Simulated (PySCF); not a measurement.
# SiGeH5OF

SiGeH5OF is a small molecule, neutral, singlet. The structure, one conformer, was relaxed in the gas phase by PBE0-D3(BJ)/def2-SVP. No frequency run checks that it is a minimum.

SMILES: F[SiH2][O][GeH3]

```xyz
9

Si    1.563   -0.055    0.167
O     0.047   -0.659    0.294
Ge   -1.588   -0.043   -0.089
F     1.466    1.411   -0.534
H     2.396   -0.918   -0.709
H     2.171    0.135    1.510
H    -1.810    1.264    0.690
H    -1.673    0.190   -1.606
H    -2.546   -1.148    0.371
```
Atoms count from 1 in this order.

Shieldings: GIAO PBE0/pcSseg-2. Shifts are against computed references at the same level: H TMS (σ 31.24 ppm), Si TMS (σ 341.3 ppm). Core levels by delta-SCF with SCAN, pcX-2 on the ionised atom and pcseg-1 elsewhere, spin-free X2C (2p3/2 is the spin-free 2p value less a third of a first-order spin-orbit splitting); from the vacuum level, for chosen atoms.

(1) Give the NMR and core-level values of the distinct atoms.

(2) By CAM-B3LYP/def2-SVPD (TDDFT singlets, Tamm-Dancoff triplets, ionisation by delta-SCF), where does absorption start, and what does vertical ionisation take?

Results:

(1) 
| atoms | bonded to | σ (ppm) | δ (ppm) | core level (eV) |
| --- | --- | --- | --- | --- |
| Si1 | 1 F + 1 O + 2 H | 366.5 | -25.2 | 2p3/2 108.39 |
| O2 | 1 Ge + 1 Si | 295.6 | - | 1s 537.79 |
| Ge3 | 1 O + 3 H | 1421.1 | - | - |
| F4 | 1 Si | 332.4 | - | 1s 692.32 |
| H5 | 1 Si | 26.10 | 5.14 | - |
| H6 | 1 Si | 26.10 | 5.14 | - |
| H7 H8 H9 | 1 Ge | 25.99 | 5.25 | - |

Values are those of this one static structure, with the three H of a rotating XH3 group averaged; atoms that internal rotation interchanges would show their mean in an NMR spectrum.

(2) The lowest singlet lies at 7.21 eV (f 0.002), the strongest of the first 6 at 8.49 eV (f 0.066), the lowest triplet at 6.81 eV; vertical ionisation takes 10.91 eV.

Shieldings and excitations lack spin-orbit coupling, which matters at and next to atoms heavier than Zn.

The 3 runs behind this took 80 s in all, one thread each of Arm Neoverse V1 on a shared host, launched as `OMP_NUM_THREADS=1 python cluster_run.py task.json out`.
